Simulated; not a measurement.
Values are calculated unless marked as measured or tabulated.
Bk3.5+, configuration [Rn] 5f6 7p1.5 (fractional occupations, a model configuration). Level of theory: Dirac Kohn-Sham, PBE, spin-unpolarised, spherical densities, finite nucleus; open shells are shared between the two j in proportion to 2j + 1; Fermi nuclear charge, rms radius 5.82 fm (estimated from 0.836 A^(1/3) + 0.57 fm) (a radial shooting solver on a logarithmic mesh with Libxc functionals).

Spin-orbit splittings of the eigenvalues, e(l+1/2) - e(l-1/2), with zeta = 2 splitting/(2l+1) and mean radii in bohr:

| shell | occ. | splitting (eV) | zeta (eV) | <r> j=l-1/2 | <r> j=l+1/2 |
|---|---|---|---|---|---|
| 2p | 6 | 4996 | 3331 | 0.04177 | 0.05270 |
| 3p | 6 | 1167 | 778.0 | 0.1271 | 0.1467 |
| 3d | 10 | 229.3 | 91.73 | 0.1260 | 0.1317 |
| 4p | 6 | 312.4 | 208.3 | 0.2909 | 0.3287 |
| 4d | 10 | 56.36 | 22.54 | 0.3233 | 0.3343 |
| 4f | 14 | 15.34 | 4.383 | 0.3189 | 0.3242 |
| 5p | 6 | 78.96 | 52.64 | 0.6208 | 0.6997 |
| 5d | 10 | 11.90 | 4.762 | 0.7679 | 0.7945 |
| 5f | 6 | 1.786 | 0.5103 | 1.069 | 1.092 |
| 6p | 6 | 14.77 | 9.845 | 1.400 | 1.600 |
| 7p | 1.5 | 2.910 | 1.940 | 3.159 | 3.502 |

The calculation behind this took 0.2 s on one thread (processor not recorded).
